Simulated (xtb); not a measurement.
xtb input (GFN2-xTB):

```bash
xtb mol.xyz --gfn 2 --sp --chrg 0 --uhf 1
```
mol.xyz:
```
1

Sc     0.00000000     0.00000000     0.00000000
```

Output:

```
-----------------------------------------------------------
     |                   =====================                   |
     |                           x T B                           |
     |                   =====================                   |
     |                         S. Grimme                         |
     |          Mulliken Center for Theoretical Chemistry        |
     |                    University of Bonn                     |
      -----------------------------------------------------------

   xtb is free software: you can redistribute it and/or modify it under
   the terms of the GNU Lesser General Public License as published by
   the Free Software Foundation, either version 3 of the License, or
   (at your option) any later version.

   xtb is distributed in the hope that it will be useful,
   but WITHOUT ANY WARRANTY; without even the implied warranty of
   MERCHANTABILITY or FITNESS FOR A PARTICULAR PURPOSE.  See the
   GNU Lesser General Public License for more details.

   Cite this work as:
   * C. Bannwarth, E. Caldeweyher, S. Ehlert, A. Hansen, P. Pracht,
     J. Seibert, S. Spicher, S. Grimme, WIREs Comput. Mol. Sci., 2020, 11,
     e01493. DOI: 10.1002/wcms.1493

   for GFN2-xTB:
   * C. Bannwarth, S. Ehlert and S. Grimme., J. Chem. Theory Comput., 2019,
     15, 1652-1671. DOI: 10.1021/acs.jctc.8b01176
   for GFN1-xTB:
   * S. Grimme, C. Bannwarth, P. Shushkov, J. Chem. Theory Comput., 2017,
     13, 1989-2009. DOI: 10.1021/acs.jctc.7b00118
   for GFN0-xTB:
   * P. Pracht, E. Caldeweyher, S. Ehlert, S. Grimme, ChemRxiv, 2019, preprint.
     DOI: 10.26434/chemrxiv.8326202.v1
   for GFN-FF:
   * S. Spicher and S. Grimme, Angew. Chem. Int. Ed., 2020, 59, 15665-15673.
     DOI: 10.1002/anie.202004239

   for ALPB and GBSA implicit solvation:
   * S. Ehlert, M. Stahn, S. Spicher, S. Grimme, J. Chem. Theory Comput.,
     2021, 17, 4250-4261. DOI: 10.1021/acs.jctc.1c00471

   for ddCOSMO and CPCM-X implicit solvation:
   * M. Stahn, S. Ehlert, S. Grimme, J. Phys. Chem. A,
     2023, XX, XXXX-XXXX. DOI: 10.1021/acs.jpca.3c04382

   for DFT-D4:
   * E. Caldeweyher, C. Bannwarth and S. Grimme, J. Chem. Phys., 2017,
     147, 034112. DOI: 10.1063/1.4993215
   * E. Caldeweyher, S. Ehlert, A. Hansen, H. Neugebauer, S. Spicher,
     C. Bannwarth and S. Grimme, J. Chem. Phys., 2019, 150, 154122.
     DOI: 10.1063/1.5090222
   * E. Caldeweyher, J.-M. Mewes, S. Ehlert and S. Grimme, Phys. Chem. Chem. Phys.
     2020, 22, 8499-8512. DOI: 10.1039/D0CP00502A

   for sTDA-xTB:
   * S. Grimme and C. Bannwarth, J. Chem. Phys., 2016, 145, 054103.
     DOI: 10.1063/1.4959605

   in the mass-spec context:
   * V. Asgeirsson, C. Bauer and S. Grimme, Chem. Sci., 2017, 8, 4879.
[...]
  31     -0.8541833  0.888178E-15  0.646E-03    0.00       0.0  T
  32     -0.8541833 -0.888178E-15  0.517E-03    0.00       0.0  T
  33     -0.8541833  0.111022E-14  0.413E-03    0.00       0.0  T
  34     -0.8541833 -0.310862E-14  0.318E-03    0.00       0.0  T
  35     -0.8541833  0.199840E-14  0.255E-03    0.00       0.0  T
  36     -0.8541833 -0.888178E-15  0.196E-03    0.00       0.0  T
  37     -0.8541833 -0.111022E-14  0.157E-03    0.00       0.0  T
  38     -0.8541833  0.310862E-14  0.121E-03    0.00       0.0  T
  39     -0.8541833 -0.310862E-14  0.888E-04    0.00       0.0  T
  40     -0.8541833  0.111022E-14  0.710E-04    0.00       0.0  T

   *** convergence criteria satisfied after 40 iterations ***

         #    Occupation            Energy/Eh            Energy/eV
      -------------------------------------------------------------
         1        2.0000           -0.3573489              -9.7240
         2        0.2000           -0.1720520              -4.6818 (HOMO)
         3        0.2000           -0.1720520              -4.6818 (LUMO)
         4        0.2000           -0.1720520              -4.6818
         5        0.2000           -0.1720520              -4.6818
         6        0.2000           -0.1720520              -4.6818
         7                         -0.0798933              -2.1740
       ...                                ...                  ...
         9                         -0.0798933              -2.1740
      -------------------------------------------------------------
                  HL-Gap            0.0000000 Eh            0.0000 eV
             Fermi-level           -0.2190347 Eh           -5.9602 eV

 SCC (total)                   0 d,  0 h,  0 min,  0.001 sec
 SCC setup                      ...        0 min,  0.000 sec (  4.763%)
 Dispersion                     ...        0 min,  0.000 sec (  1.130%)
 classical contributions        ...        0 min,  0.000 sec (  0.306%)
 integral evaluation            ...        0 min,  0.000 sec ( 11.266%)
 iterations                     ...        0 min,  0.001 sec ( 75.354%)
 molecular gradient             ...        0 min,  0.000 sec (  3.573%)
 printout                       ...        0 min,  0.000 sec (  3.206%)

         :::::::::::::::::::::::::::::::::::::::::::::::::::::
         ::                     SUMMARY                     ::
         :::::::::::::::::::::::::::::::::::::::::::::::::::::
         :: total energy              -0.854183293246 Eh    ::
         :: gradient norm              0.000000000000 Eh/a0 ::
         :: HOMO-LUMO gap              0.000000000000 eV    ::
         ::.................................................::
         :: SCC energy                -0.854183293246 Eh    ::
         :: -> isotropic ES           -0.008333333330 Eh    ::
         :: -> anisotropic ES          0.000000000000 Eh    ::
         :: -> anisotropic XC         -0.000000000000 Eh    ::
         :: -> dispersion              0.000000000000 Eh    ::
         :: repulsion energy           0.000000000000 Eh    ::
         :: add. restraining           0.000000000000 Eh    ::
Note: The following floating-point exceptions are signalling: IEEE_DENORMAL
normal termination of xtb
         :: total charge              -0.000000000164 e     ::
         :::::::::::::::::::::::::::::::::::::::::::::::::::::

           -------------------------------------------------
          |                Property Printout                |
           -------------------------------------------------

    * Orbital Energies and Occupations

         #    Occupation            Energy/Eh            Energy/eV
      -------------------------------------------------------------
         1        2.0000           -0.3573489              -9.7240
         2        0.2000           -0.1720520              -4.6818 (HOMO)
         3        0.2000           -0.1720520              -4.6818 (LUMO)
         4        0.2000           -0.1720520              -4.6818
         5        0.2000           -0.1720520              -4.6818
         6        0.2000           -0.1720520              -4.6818
         7                         -0.0798933              -2.1740
         8                         -0.0798933              -2.1740
         9                         -0.0798933              -2.1740
      -------------------------------------------------------------
                  HL-Gap            0.0000000 Eh            0.0000 eV
             Fermi-level           -0.2190347 Eh           -5.9602 eV

     #   Z          covCN         q      C6AA      α(0)
     1  21 Sc       0.000    -0.000  1583.810   125.680

 Mol. C6AA /au·bohr⁶  :       1583.810043
 Mol. C8AA /au·bohr⁸  :     207502.024371
 Mol. α(0) /au        :        125.679899

Wiberg/Mayer (AO) data.
largest (>0.10) Wiberg bond orders for each atom

 ---------------------------------------------------------------------------
     #   Z sym  total        # sym  WBO       # sym  WBO       # sym  WBO
 ---------------------------------------------------------------------------
     1  21 Sc   0.000
 ---------------------------------------------------------------------------

molecular dipole:
                 x           y           z       tot (Debye)
 q only:        0.000       0.000       0.000
   full:        0.000       0.000       0.000       0.000
molecular quadrupole (traceless):
                xx          xy          yy          xz          yz          zz
 q only:        0.000       0.000       0.000       0.000       0.000       0.000
  q+dip:        0.000       0.000       0.000       0.000       0.000       0.000
   full:        0.000      -0.000      -0.000      -0.000       0.000      -0.000

           -------------------------------------------------
          | TOTAL ENERGY               -0.854183293246 Eh   |
          | GRADIENT NORM               0.000000000000 Eh/α |
          | HOMO-LUMO GAP               0.000000000000 eV   |
           -------------------------------------------------

------------------------------------------------------------------------
------------------------------------------------------------------------
 total:
 SCF:
```
